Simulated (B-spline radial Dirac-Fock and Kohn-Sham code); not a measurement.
## Es⁺: non-radiative channels of the 3p1/2 vacancy

System: einsteinium as Es⁺ in the configuration [Rn] 5f11 7s1.

Input file task.json (cfg lists n, l and occupation; rrms is the nuclear radius in fm):

```json
{"items": [{
  "Z": 99,
  "q": 1,
  "cfg": [[1, 0, 2], [2, 0, 2], [2, 1, 6], [3, 0, 2], [3, 1, 6], [3, 2, 10], [4, 0, 2], [4, 1, 6], [4, 2, 10], [4, 3, 14], [5, 0, 2], [5, 1, 6], [5, 2, 10], [5, 3, 11], [6, 0, 2], [6, 1, 6], [7, 0, 1]],
  "A": 252,
  "rrms": 5.8505,
  "do": ["binding", "quiet", "decay"],
  "holes": ["K", "L1", "L2", "L3", "M1", "M2", "M3", "M4", "M5", "N1", "N2", "N3", "N4", "N5", "N6", "N7"]
}]}
```

Run with: `python xray_run.py task.json out`

These are calculated numbers from a radial B-spline solver; the model is a relativistic independent-particle model: LDA orbitals of the hole state, radiative multipoles to third order, Auger rates from the Coulomb interaction with a continuum orbital, Dirac-Fock energies. Kinetic energies are configuration averages from the vacuum level; the two-hole energies are estimated from single-hole states.

```csv
transition,kinetic energy (eV),width (meV),share (%)
M2-M4N2,190.5,854,5.5
M2-M3N4,205.8,187,1.2
M2-M3N5,270.9,329,2.1
M2-M5N2,438.3,960,6.1
M2-M4N3,549.6,451,2.9
M2-M3N6,–,467,3.0
M2-M3N7,–,360,2.3
M2-M4N4,856.7,274,1.8
M2-M4N5,919.2,523,3.3
M2-M4N6,–,2680,17.1
M2-M4N7,–,4260,27.2
M2-M4O1,1471.9,213,1.4
M2-M4O2,1554.0,179,1.1
M2-M4O6,1916.0,181,1.2
M2-M4O7,1917.9,294,1.9
M2-N2N5,3853.3,254,1.6
```

A dash stands for an energy that rests on an unreliable hole state.

Coster-Kronig rates are the weakest part of this model and often come out 1.5 to 2.5 times too large. The listed channels hold 80 % of the non-radiative rate. Summed by principal shells, of 15.6 eV in all: MMN 75.9 %, MMO 10.8 %, MNN 9.0 %, MNO 2.8 %, MMP 0.9 %, MNP 0.3 %.
